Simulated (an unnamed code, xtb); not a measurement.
Isomers of C4H11BSi in order of energy

10 gas-phase structures of C4H11BSi, from a drawn sample of its isomers (lower ones may exist). Each was relaxed with GFN2-xTB; where two conformers were screened, the lower at r2SCAN-D4/def2-SVP is listed:

A. `C[C@@H]1CBC[SiH2]1`, a singlet
B. `BC[SiH2]CC=C`, a singlet
C. `B[SiH2]/C(C)=C/C`, a singlet
D. `C=CCB(C)[SiH3]`, a singlet
E. `C=C(C)B(C)[SiH3]`, a singlet
F. `B/C=C\[SiH2]CC`, a singlet
G. `CB1CCC[SiH2]1`, a singlet
H. `B[C@H]([SiH3])CC=C`, a singlet
I. `B[C@@H]1C[SiH2][C@H]1C`, a singlet
J. `CB(C)[C@@H]1C[SiH2]1`, a singlet

Problem. Estimate their order in r2SCAN-D4/def2-SVP energy at these geometries, lowest first.

Solution. Calculated order at r2SCAN-D4/def2-SVP: A (0.000), G (0.163), J (0.391), E (0.990), B (1.064), D (1.167), F (1.341), I (1.406), H (1.554), C (1.899) eV.

Energies above the lowest of each column, in eV; the last columns are at B3LYP/def2-SVP geometries and were run for some of them only (a dash: not run or not comparable):

```csv
structure,GFN2-xTB,HF/STO-3G,r2SCAN-D4/def2-SVP,B3LYP/def2-SVP,CCSD(T)/def2-SVP + ΔMP2/def2-TZVPP
A,0.000,0.000,0.000,0.000,0.000
G,0.273,0.197,0.163,0.131,0.224
J,1.097,1.682,0.391,0.449,0.435
E,1.000,2.142,0.990,–,–
B,0.828,2.028,1.064,–,–
D,1.109,2.323,1.167,–,–
F,1.017,2.124,1.341,–,–
I,0.499,1.524,1.406,–,–
H,0.668,2.555,1.554,–,–
C,1.047,2.694,1.899,–,–
```

Every level run on A puts it lowest or level with the lowest. Flexible structures stand in one conformer each, not always the lowest. Frequencies (GFN2-xTB) were run for A, G, J alone. ΔMP2 is the change of the MP2 energy from the smaller to the larger basis.

Over these structures GFN2-xTB departs from r2SCAN-D4/def2-SVP by 0.399 eV on average once a common shift is removed. The r2SCAN-D4/def2-SVP energy: about 1.6 s on a shared host (unnamed code).

Hardware used for the timed runs behind this: 4 threads of Arm Neoverse V2. The machines were shared with other jobs. The unnamed code was a development build.
